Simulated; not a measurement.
Valence configurations of Mc (all share [Rn]). All-electron calculation, scalar-relativistic Kohn-Sham, r2SCAN, spin-unpolarised, spherical densities, finite nucleus; meta-GGA in the generalised Kohn-Sham scheme; Fermi nuclear charge, rms radius 6.1 fm (estimated from 0.836 A^(1/3) + 0.57 fm). Program: a radial shooting solver on a logarithmic mesh with Libxc functionals. Energies are relative to 5f14 6d10 7s2 7p3; eigenvalues in eV.

valence               E (eV)    e(5f)    e(6d)   e(7p)    e(7s)
5f14 6d10 7s2 7p3      0.000  -113.69  -22.454  -4.303  -19.085
5f13 6d10 7s2 7p4     114.88  -125.66  -27.225  -5.347  -21.607
5f12 6d10 7s2 7p5     240.76  -137.75  -32.042  -6.348  -24.061
5f13.5 6d9.5 7s2 7p4  66.368  -122.02  -26.511  -5.332  -21.421
5f14 6d8 7s2 7p5      40.921  -123.06  -29.018  -6.266  -23.248
5f14 6d10 7s1 7p4     15.037  -116.01  -24.436  -5.151  -20.459
5f13 6d10 7s1 7p5     131.38  -127.89  -29.117  -6.134  -22.887

A standard periodic table (an extrapolation for this element) lists [Rn] 5f14 6d10 7s2 7p3 as the ground configuration; this level of theory agrees among the configurations tried. The energies are those of spherical spin-averaged densities, not of single terms.

Time and hardware: 7 timed runs behind this took 0.16 to 0.18 s of wall time each (median 0.17 s), on one thread (processor not recorded).
